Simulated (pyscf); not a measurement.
Optimised with ωB97X-D3(BJ)/def2-SVP in PySCF.

SMILES: B[O][Re](=[O])=[O]
```xyz
7

B      1.5992    -0.4608     0.4553
O      0.4290     0.2158     0.2688
Re    -1.1584     1.1328     0.0148
O     -2.1137     0.9586    -1.3540
O     -1.7850     2.2193     1.1297
H      2.6185     0.0517     0.0604
H      1.5503    -1.5348     1.0048
```

### Question
What is the homolytic dissociation enthalpy (298 K, ωB97M-D3(BJ)/def2-TZVP) of the B–O bond of H₂B–O–Re(=O)=O [singlet], to BH₂• + [O=Re(=O)=O]•?

### Answer
B–O to BH₂• + [O=Re(=O)=O]•: 109.1 kcal/mol. The 7 functionals that were run give +95.6 (r²SCAN) to +109.1 kcal/mol (ωB97M-D3(BJ)/def2-TZVP). BH₂• is drawn with the spin at the cut bond. In [O=Re(=O)=O]• the cut oxygen is drawn doubly bonded to Re, which puts the unpaired electron on Re. How far the spin spreads was not checked. Other isomers of H₂B–O–Re(=O)=O [singlet], [O=Re(=O)=O]• were not searched in full and may lie lower. Open-shell species with a d-block atom are single-reference here; other states, and whether the spin sits on metal or ligand, were not checked. Elements past Kr carry the def2 core potentials, without spin-orbit coupling.
